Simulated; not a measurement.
Program: an electronic-structure code.

Input file:

```yaml
crystal:
  periodic: [false, false, false]
  atoms:
    - { symbol: Al, position_ang: [-0.3657, -0.248, 0.7375] }
    - { symbol: S, position_ang: [0.7732, 2.1344, 0.7502] }
    - { symbol: C, position_ang: [-1.0924, -0.7078, -1.0343] }
    - { symbol: F, position_ang: [-0.8533, -0.322, 2.3043] }
    - { symbol: H, position_ang: [1.8131, 0.7136, 1.0706] }
    - { symbol: Br, position_ang: [2.2709, -1.2186, 0.9017] }
    - { symbol: H, position_ang: [1.1355, 2.0718, -0.5319] }
    - { symbol: H, position_ang: [-0.3543, -0.4842, -1.8073] }
    - { symbol: H, position_ang: [-2.0072, -0.1659, -1.2835] }
    - { symbol: H, position_ang: [-1.3197, -1.7734, -1.1074] }
basis:
  gaussian: { orbitals: def2-SVP }
hamiltonian:
  xc: hf
neb:
  order_check: false
  images: 5
  f_tol: 0.05
  max_iterations: 8
  final_atoms:
    - { symbol: H, position_ang: [-1.3197, -1.7734, -1.1074] }
    - { symbol: H, position_ang: [-2.0072, -0.1659, -1.2835] }
    - { symbol: H, position_ang: [-0.3543, -0.4842, -1.8073] }
    - { symbol: H, position_ang: [1.1355, 2.0718, -0.5319] }
    - { symbol: Br, position_ang: [2.2709, -1.2186, 0.9017] }
    - { symbol: H, position_ang: [1.8131, 0.7136, 1.0706] }
    - { symbol: F, position_ang: [-0.8533, -0.322, 2.3043] }
    - { symbol: C, position_ang: [-1.0924, -0.7078, -1.0343] }
    - { symbol: S, position_ang: [0.7732, 2.1344, 0.7502] }
    - { symbol: Al, position_ang: [-0.3657, -0.248, 0.7375] }
  initial_path: idpp
```

Command:

```bash
$ dft run input.yaml --threads 2 --pin off --max-ram 3072MiB --backend cpu --events-out ev --progress --plain --runs-dir out
```

Q: What happens when this is run?

A: The input was rejected before any iteration.

```
Error: 10 input errors — fix all and re-run
  1. invalid value for `neb.final_atoms`: atom 0 is H but atom 0 of crystal.atoms is Al — the final endpoint must list the same atoms in the same order
  2. invalid value for `neb.final_atoms`: atom 1 is H but atom 1 of crystal.atoms is S — the final endpoint must list the same atoms in the same order
  3. invalid value for `neb.final_atoms`: atom 2 is H but atom 2 of crystal.atoms is C — the final endpoint must list the same atoms in the same order
  4. invalid value for `neb.final_atoms`: atom 3 is H but atom 3 of crystal.atoms is F — the final endpoint must list the same atoms in the same order
  5. invalid value for `neb.final_atoms`: atom 4 is Br but atom 4 of crystal.atoms is H — the final endpoint must list the same atoms in the same order
  6. invalid value for `neb.final_atoms`: atom 5 is H but atom 5 of crystal.atoms is Br — the final endpoint must list the same atoms in the same order
  7. invalid value for `neb.final_atoms`: atom 6 is F but atom 6 of crystal.atoms is H — the final endpoint must list the same atoms in the same order
  8. invalid value for `neb.final_atoms`: atom 7 is C but atom 7 of crystal.atoms is H — the final endpoint must list the same atoms in the same order
  9. invalid value for `neb.final_atoms`: atom 8 is S but atom 8 of crystal.atoms is H — the final endpoint must list the same atoms in the same order
 10. invalid value for `neb.final_atoms`: atom 9 is Al but atom 9 of crystal.atoms is H — the final endpoint must list the same atoms in the same order
```

Time and hardware: the run behind this (10 atoms in its input) lasted 0.03 s of wall time on 2 threads of Arm Neoverse V2. The host was shared, and the program was a development build.
